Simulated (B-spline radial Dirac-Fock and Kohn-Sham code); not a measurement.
# Dipole and non-dipole photoemission parameters of Po 5d3/2

System: the free polonium atom, configuration [Xe] 4f14 5d10 6s2 6p4; threshold 41.47 eV (orbital energy of the model). These are calculated numbers from a radial atomic solver; the model is Dirac-Hartree-Slater photoionisation with a Latter tail; cross sections with all multipoles, angular parameters from the dipole term and its interference with E2.

For linearly polarised light dσ/dΩ = σ/(4π) [1 + β P₂(cos θ) + (δ + γ cos²θ) sin θ cos φ], with θ from the polarisation vector and φ the angle between the beam and the projection of the electron momentum on the plane normal to the polarisation.

```csv
hν (eV),σ (kb),β,γ,δ
62.2,18500,0.366,-0.008,0.001
75.5,8330,0.719,-0.019,0.000
87.2,4450,1.021,-0.031,0.003
106,1820,1.421,-0.031,0.012
123,912,1.700,0.025,0.020
126,814,1.740,0.042,0.020
128,756,1.766,0.055,0.020
197,99.7,1.277,0.545,-0.047
386,61.2,-0.336,-0.016,0.082
400,?,?,?,?
442,61.5,-0.069,0.078,0.074
521,59.0,0.220,0.166,0.057
571,56.5,0.361,0.194,0.046
600,54.9,0.431,0.204,0.040
800,43.1,0.770,0.186,0.013
840,41.0,0.817,0.173,0.010
1253.6,24.3,1.119,0.036,-0.001
1880,12.3,1.305,-0.041,0.008
2000,11.0,1.325,-0.040,0.011
2520,6.91,1.383,0.002,0.021
2984.4,4.80,1.410,0.072,0.030
3230,4.02,1.418,0.116,0.034
3380,3.62,1.422,0.145,0.037
4060,2.34,1.428,0.284,0.048
4960,1.42,1.420,0.477,0.061
5400,1.13,1.413,0.570,0.068
5414.7,1.13,1.413,0.573,0.068
5770,0.950,1.405,0.646,0.073
15000,0.0555,1.164,1.979,0.203
```

Q: Give the values at 400 eV.

A: σ = 61.5 kb, β = -0.265, γ = 0.009, δ = 0.081.
